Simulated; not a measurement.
Reaction (redistribution): `[BH2][AlH][O]C` + `O[SiH2][BH][GeH3]` → `C[O][AlH][GeH3]` + `BB[SiH2]O`

Calculated with an electronic-structure code (gas phase, PBE0-D4/def2-TZVP geometries, no zero-point term in ΔE). CBS: MP2 limit from def2 TZ/QZ plus the TZ coupled-cluster correction, frozen cores. DFT in def2-TZVPP. B3LYP here is the variant with VWN-RPA as its local correlation; programs differ in this. For Ge outer-core shells are correlated without core-valence functions, which leaves a few kJ/mol of doubt a bond. Scalar relativity is left out up to krypton. One conformer a species, not always the lowest. Close contacts that the SMILES don't draw, and that count in the energies: H···B 1.34 Å in `BB[SiH2]O`.

```tsv
level	ΔE (kJ/mol)
B3LYP-D4	-85.0
B2PLYP	-88.6
MP2/def2-QZVPP	-110.3
HF/CBS(def2)	-7.9
```

**Question.** What does CCSD(T)/CBS give? (Best estimate.)

**Answer.** The program gave: -95.3 kJ/mol. The listed levels differ from it by 10.3, 6.7, -15.0, 87.4 kJ/mol.

Largest T1 diagnostic among the species: 0.013.

From PBE to PBE0 (25 % exact exchange), in def2-TZVPP and without D4, ΔE moves by +13.4 kJ/mol. In def2-TZVPP, CCSD(T) changes the Hartree–Fock value by −81.9 kJ/mol (the triples alone add −14.3 kJ/mol) and MP2 changes it by −99.4 kJ/mol.

CCSD(T)/CBS has its own doubt, a few kJ/mol and more with outer-core shells, so smaller differences from it don't rank the levels.

Wall times of runs on species here (10 to 11 atoms): PBE0-D4/def2-TZVPP single point (4 runs), 2.8 to 3.6 s each; MP2/def2-QZVPP single point (4 runs), 19 to 29 s each; PBE0-D4/def2-TZVP relaxation (4 runs), 34 to 95 s each; PBE0-D4/def2-TZVP vibrational analysis (3 runs), 1.9 to 2.2 min each. They ran on 2 to 4 threads of various AMD EPYC and Arm Neoverse processors. The hosts were shared, and the program was a development build.
